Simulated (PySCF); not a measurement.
# Rn²⁺ (radon, charge +2) across methods

[Xe] 4f14 5d10 6s2 6p4, high-spin 3P determinant. All numbers are calculated (PySCF 2.14, scalar relativity through the core potential, in aug-cc-pVQZ-PP with ECP60MDF (7s7p5d3f2g, 92 functions)).

```
 method  E (hartree)  mean ε 6s β (eV)  mean ε 6p α (eV)  mean ε 6p β (eV)  Σ⟨r²⟩ (bohr²)   ⟨S²⟩
  M06-L    -287.6742           -39.444           -25.385           -23.989          49.75  2.002
r2SCAN0    -287.6131           -41.223           -27.462           -25.638          49.53  2.005
 r2SCAN    -287.6630           -39.739           -26.206           -24.460          49.52  2.005
    LDA    -287.1900           -40.055           -25.825           -24.401          49.63  2.001
 PBEsol    -287.3029           -39.663           -25.734           -24.192          49.55  2.002
   PBE0    -287.5495           -41.077           -27.112           -25.440          49.55  2.003
    PBE    -287.5573           -39.558           -25.703           -24.177          49.59  2.002
    UHF   -286.45640           -44.232           -30.393           -28.156          49.96  2.009
```

Task: Estimate the same row for MN15.

Result: E (hartree) = -286.9525; mean ε 6s β (eV) = -42.621; mean ε 6p α (eV) = -27.825; mean ε 6p β (eV) = -26.136; Σ⟨r²⟩ (bohr²) = 49.45; ⟨S²⟩ = 2.003.

Energies and moments cover only the electrons outside the core potential. Spin-orbit coupling is strong in this species (close to jj coupling), so the high-spin LS determinant is a model state, not a physical level.
